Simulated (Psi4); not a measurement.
C4NiO4 (SMILES [O+]#[C-]->[Ni](<-[C-]#[O+])(<-[C-]#[O+])<-[C-]#[O+]), singlet, geometry from GFN2-xTB (such geometries of metal compounds can be far from the true shape). Base run: CAM-B3LYP/def2-SVP (Psi4).

The Psi4 input:
```
memory 2 GB

molecule mol {
0 1
Ni   -0.000036   -0.007737    0.019609
O     1.939237    1.490328   -1.618852
C     1.192848    0.915000   -0.991112
O     1.443173   -1.426183    2.163261
C     0.885472   -0.880792    1.342485
O    -1.421998   -1.962631   -1.668037
C    -0.875479   -1.212073   -1.019873
O    -1.947519    1.869104    1.192875
C    -1.199273    1.147447    0.744024
}

set {
  basis def2-svp
  reference rks
}

energy('cam-b3lyp')
print_variables()
```

Variants of this job, named by their change:

```tsv
change	ΔE vs base (kcal/mol)	<S^2>	SCF cycles	dipole (D)	outcome
base	0.000	0.000	12	0.00	converged
charge = 0; multiplicity = 3	90.1	2.011	61	1.10	converged
charge = -1; multiplicity = 2	28.98	0.761	72	-	converged
charge = 1; multiplicity = 2	198.1	0.758	31	-	converged
charge = 2; multiplicity = 1	586.9	0.000	22	-	converged
charge = 1; multiplicity = 4	-	-	-	-	not converged
reference = unrestricted	0.000	0.000	12	0.00	converged
charge = 0; multiplicity = 5	187.4	6.010	45	1.13	converged
```

Open shells are given as the SCF converged; they aren't shown to be the lowest states, and a large step between rows can be another state.

All states are at the same geometry, so the differences are vertical. Another spin state of an ion may lie lower. Anions depend strongly on diffuse functions, and one that lies above the neutral species isn't bound at this level. A row whose <S^2> is well above S(S+1) is a mixture of spin states.
